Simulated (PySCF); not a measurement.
A species of formula C2H7NOSi has this rotational fingerprint, computed with PBE0-D3(BJ)/def2-SVP geometry optimisation, gas phase in PySCF 2.14.0:

* Rotational constants: A = 14288, B = 1891, C = 1722 MHz
* Dipole components: |μa| = 1.07 D, |μb| = 0.28 D, |μc| = 0.02 D
* Inertial defect: -9.24 u·Å²
* κ: -0.97

Question: Which candidate fits, each taken in the one conformer that was computed?
A. `[CH2:1]=[N:2][SiH2:3][O:4][CH3:5]` with C1–N2–Si3–O4 126°, N2–Si3–O4–C5 58°
B. `[CH3:1]/[CH:2]=[N:3]\[SiH2:4][OH:5]` with C2–N3–Si4–O5 -137°, N3–Si4–O5–H -40°
C. `[CH2:1]=[N:2][CH2:3][O:4][SiH3:5]` with C1–N2–C3–O4 0°, N2–C3–O4–Si5 -175°

Answer: C. It is C=NCO[SiH3], a near-prolate asymmetric top. The candidates at the same level (rigid rotor, commonest isotopes):

```tsv
SMILES	A (MHz)	B (MHz)	C (MHz)	μa (D)	μb (D)	μc (D)	Δ (u·Å²)	point group	rotor
C=N[SiH2]OC	8899	2333	2014	0.93	0.27	0.07	-22.42	C1	near-prolate asymmetric top
C=NCO[SiH3]	14288	1891	1722	1.07	0.28	0.02	-9.24	near Cs	near-prolate asymmetric top
C/C=N\[SiH2]O	11048	1971	1831	2.33	0.37	0.15	-26.10	C1	near-prolate asymmetric top
```

`C/C=N\[SiH2]O` has A 23 % too low; `C=N[SiH2]OC` has A 38 % too low. No structure here is proved a minimum.

Time and hardware: 3 timed runs behind this (PBE0-D3(BJ)/def2-SVP geometry optimisation; inputs of 12 atoms) took 23 to 34 s of wall time each, on one thread of Arm Neoverse V1 (where recorded). Some hosts were shared with other jobs.
